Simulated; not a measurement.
Input (PBE-QIDH/def2-TZVPD):

Input:
```yaml
crystal:
  periodic: [false, false, false]
  atoms:
    - {symbol: C, position_ang: [-1.27181763, 0.04497988, 0.05803607]}
    - {symbol: C, position_ang: [-0.79276306, -1.25623525, -0.06932325]}
    - {symbol: C, position_ang: [0.57274402, -1.36504895, -0.13660615]}
    - {symbol: C, position_ang: [1.30015021, -0.05938108, -0.06042966]}
    - {symbol: S, position_ang: [-0.00424744, 1.23162066, 0.10135521]}
    - {symbol: H, position_ang: [-2.30176463, 0.35411401, 0.12743714]}
    - {symbol: H, position_ang: [-1.45871037, -2.10793787, -0.11083390]}
    - {symbol: H, position_ang: [1.11161647, -2.29592116, -0.23609882]}
    - {symbol: H, position_ang: [1.97096976, 0.00686322, 0.80157416]}
    - {symbol: H, position_ang: [1.89596663, 0.15106361, -0.95382408]}
basis:
  gaussian:
    orbitals: def2-TZVPD
hamiltonian:
  xc: {name: PBE-QIDH}
magnetization: {spin_polarized: true, initial_magnetization: 1}
correlation: {electrons: outside_noble_gas}
```

End of the output:

```
WARN dft: RAYON_NUM_THREADS=4 ignored (pool sized by the plan → 4); use --threads N
Functional definition: PBE-QIDH
integrals: 0.65 GiB planned
1593 factors; integrals over basis functions are off by at most 1.3e-3 eV
mean field: 2.08 GiB planned
mean field evaluation 1: about -15039.9285 eV, gradient 3.0e1 eV
mean field evaluation 2: about -15040.0232 eV, gradient 3.0e1 eV
mean field evaluation 4: about -15044.9906 eV, gradient 3.0e0 eV
mean field evaluation 8: about -15045.1707 eV, gradient 1.0e0 eV
mean field evaluation 16: about -15045.2121 eV, gradient 9.2e-3 eV
mean field -15045.21210490 eV, -552.9013468441 hartree, gradient 8.0e-6 eV, S^2 0.853882; 0 other end points of the search recorded, 0 dependent functions left out
9 core orbitals not correlated
reference -15045.21212029 eV, -552.9013474097 hartree; 14, 13 occupied and 216, 217 virtual orbitals, 1593 factors
second order -24.06674438 eV of doubles, -0.00000000 eV of singles
Total energy: -15053.23436842 eV, -553.1961595906 hartree
```

The determinant is spin-contaminated: <S^2> is 0.85 against 0.75 for a pure state.
